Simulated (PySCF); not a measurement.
A database entry of computed molecular properties. Lists by class give the value and the number of equivalent atoms.

```json
{
 "formula": "C5H10N2Si",
 "smiles": "N#C[C@H]1CCN([SiH3])C1",
 "inchi": "InChI=1S/C5H10N2Si/c6-3-5-1-2-7(8)4-5/h5H,1-2,4H2,8H3/t5-/m1/s1",
 "charge": 0,
 "multiplicity": 1,
 "geometry_level": "GFN2-xTB",
 "atoms_angstrom": [
  ["N", 3.593, -0.645, -0.646],
  ["C", 2.658, -0.25, -0.121],
  ["C", 1.463, 0.247, 0.511],
  ["C", 0.828, 1.386, -0.319],
  ["C", -0.423, 0.733, -0.912],
  ["N", -0.832, -0.195, 0.111],
  ["Si", -2.415, -0.817, 0.323],
  ["C", 0.367, -0.85, 0.564],
  ["H", 1.724, 0.591, 1.516],
  ["H", 1.504, 1.763, -1.085],
  ["H", 0.546, 2.209, 0.336],
  ["H", -0.165, 0.211, -1.846],
  ["H", -1.218, 1.448, -1.121],
  ["H", -2.792, -1.897, -0.604],
  ["H", -2.43, -1.329, 1.693],
  ["H", -3.295, 0.332, 0.117],
  ["H", 0.225, -1.248, 1.569],
  ["H", 0.651, -1.683, -0.098]
 ],
 "electronic_structure_code": "PySCF",
 "results": {
  "GFN2-xTB geometry": {
   "point_group": "C1",
   "rotational_constants_GHz": [4.401, 0.934, 0.844]
  },
  "B3LYP/def2-SVPD ground state and vertical TDDFT (core frozen in the response)": {
   "dipole_D": 3.67,
   "homo_eV": -6.63,
   "lumo_eV": -0.25,
   "S1_eV": 5.38,
   "strongest_line_of_8_singlets_eV": 6.71,
   "T1_tda_eV": 5.25,
   "polarisability_au": 94.0,
   "r2_bohr2_about_centre_of_nuclear_charge": 1382.1,
   "singlets_eV_and_f": [
    [5.38, 0.01],
    [6.04, 0.005],
    [6.22, 0.013],
    [6.41, 0.018],
    [6.58, 0.004],
    [6.71, 0.069],
    [6.83, 0.004],
    [6.98, 0.015]
   ],
   "triplets_tda_eV": [5.25, 5.86, 6.12]
  },
  "PBE0/pcSseg-1 ground state and GIAO shieldings, non-relativistic": {
   "shift_vs_computed_TMS_C_by_class_ppm": [
    [127.7, 1],
    [58.4, 1],
    [52.8, 1],
    [37.7, 1],
    [26.8, 1]
   ],
   "shift_vs_computed_TMS_H_by_class_ppm": [
    [4.66, 3],
    [3.63, 1],
    [3.21, 1],
    [3.09, 1],
    [2.96, 1],
    [2.81, 1],
    [2.09, 1],
    [2.0, 1]
   ],
   "shielding_other_nuclei_by_class_ppm": [
    ["N", -30.4, 1],
    ["N", 226.6, 1],
    ["Si", 406.3, 1]
   ],
   "charges_hirshfeld_e_by_atom": [-0.24, 0.08, 0.0, -0.06, -0.02, -0.18, 0.35, -0.02, 0.06, 0.05, 0.05, 0.03, 0.05, -0.09, -0.08, -0.08, 0.05, 0.03]
  }
 }
}
```

The rotational constants make it an asymmetric top with κ = (2B − A − C)/(A − C) = -0.95, nearer the prolate limit (−1). With B = h/(8π²I), that is 505.379 GHz u Å² over I, the principal moments of inertia are 114.8, 541.0 and 598.8 u Å² (most abundant isotopes); the inertial defect Ic − Ia − Ib is -57.0 u Å² (zero for a rigid planar frame, negative otherwise). In wavenumbers S1 is 43400 cm⁻¹ (1 eV = 8065.54 cm⁻¹). S1 lies 1.00 eV below the HOMO–LUMO gap; its leading configuration is HOMO→LUMO, weight 0.97. The principal polarisabilities are 80.0, 86.9 and 115.2 au; their mean is the isotropic value.

The structure is a single GFN2-xTB conformer in the gas phase; no vibrational or solvent corrections.

Wall time of the runs with 18 atoms in the input: PBE0/pcSseg-1 NMR shielding, 36 s on one thread of Arm Neoverse V2; TDDFT B3LYP/def2-SVPD, 52 s on one thread (processor not recorded). Each time covers all that its run computed. Some hosts were shared with other jobs.
